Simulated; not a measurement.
Reactions of C4H6BCl (`BC=C(Cl)C=C`).

Isolated molecules relaxed with PBE0-D4/def2-TZVP; ΔE leaves out vibrations. CBS: MP2 limit from def2 TZ/QZ plus the TZ coupled-cluster correction, frozen cores. Double bonds are as drawn, so ΔE can hold a change between cis and trans. One conformer a species, not always the lowest.

Problem. Order these by ΔE at CCSD(T)/CBS, lowest first. (Estimate.)
A. `B/C=C(\Cl)C=C` + `BNCC=C` → `BN(B)CC=C` + `C=CC(=C)Cl`
B. `B/C=C(\Cl)C=C` + `CCCCl` → `BCCCCl` + `C=CC(=C)Cl`
C. `B/C=C(\Cl)C=C` + `NB(O)Cl` → `BOB(N)Cl` + `C=CC(=C)Cl`
D. `B/C=C(\Cl)C=C` + `C[SiH](N)Cl` → `BC[SiH](N)Cl` + `C=CC(=C)Cl`

Solution. C (-22.2 kcal/mol), A (-17.3 kcal/mol), D (+2.6 kcal/mol), B (+6.6 kcal/mol).

Largest T1 diagnostic: 0.012, for `BNCC=C`.

Wall times of runs on species here: PBE0-D4/def2-TZVP vibrational analysis (7 runs), 64 s to 3.9 min each. They ran on 2 to 4 threads of various AMD EPYC and Arm Neoverse processors (where recorded), plus one NVIDIA H100 GPU for one of the runs. Some shared hosts and GPUs; development build.
